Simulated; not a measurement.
Task: Charge is removed step by step from the 3s down level of the vanadium ion V2+, starting from [Ne] 3s(up 1, down 1) 3p6 3d3. Calculated with a radial shooting solver on a logarithmic mesh with Libxc functionals: scalar-relativistic Kohn-Sham, r2SCAN, spin-polarised, spherical densities, finite nucleus; open shells are filled with parallel spins first; meta-GGA in the generalised Kohn-Sham scheme; Fermi nuclear charge, rms radius 3.6002 fm. At the starting occupation the eigenvalue is -86.748 eV. Estimate the energy to remove one whole electron from this level, the eigenvalue at the end, and how far E(n) bends from a straight line.

Result: Delta-SCF 94.923 eV; final eigenvalue -103.38 eV; the deviation from the straight line is -2.085 eV at 0.5 electron removed, the largest on the grid computed. Slater's transition state (half an electron removed) gives 94.876 eV. Integrating minus the eigenvalue over the occupation (Janak's theorem) gives 94.939 eV. In this scalar-relativistic scheme the density is built from large components alone, so the theorem holds only approximately. The mean slope of the eigenvalue, de/dn, is 16.6 eV per electron.

Timing: 9 timed runs behind this took 0.14 to 0.24 s of wall time each (median 0.22 s), on one thread (processor not recorded).
